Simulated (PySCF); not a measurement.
# Ionisation energy of Pa⁵⁹⁺ by level of theory

Pa⁵⁹⁺ [Ar] 3d10 4s2 4p2 [4p1/2^2, M_J = 0] → Pa⁶⁰⁺ [Ar] 3d10 4s2 4p1 [4p1/2^1, M_J = 1/2], as a difference of total energies. Computed with PySCF 2.14 in an even-tempered Gaussian basis (16 s from 10 bohr⁻², ratio 2.8; 14 p from 13 bohr⁻², ratio 2.8; 8 d from 24 bohr⁻², ratio 2.8; 4 f from 55 bohr⁻², ratio 3), with the two-component X2C-1e Hamiltonian. Correlated levels: [Ne] frozen; the 78 highest virtual spinors dropped. "Screened" scales the spin-orbit matrix elements by Boettger's factors to mimic the two-electron term; Breit and QED terms are absent.

```csv
method,ionisation energy (eV)
GHF (spin-free),3861.7
GMP2 (spin-free),3862.8
GHF (screened spin-orbit),4064.5
GMP2 (screened spin-orbit),4066.1
```

Breit and QED terms and the two-electron picture change are absent.

The spin-free rows relax to the high-spin LS determinant and lack the spin-orbit shift.

The labels give the starting determinants; with spin-orbit coupling the two ends relaxed to ⟨J²⟩ = 0.00, ⟨L²⟩ = 1.44, ⟨S²⟩ = 1.44 and ⟨J²⟩ = 0.75, ⟨L²⟩ = 2.13, ⟨S²⟩ = 0.88.

For comparison: 4077 ± 7 eV (theoretical estimate listed by NIST; NIST Atomic Spectra Database, ionization energies).
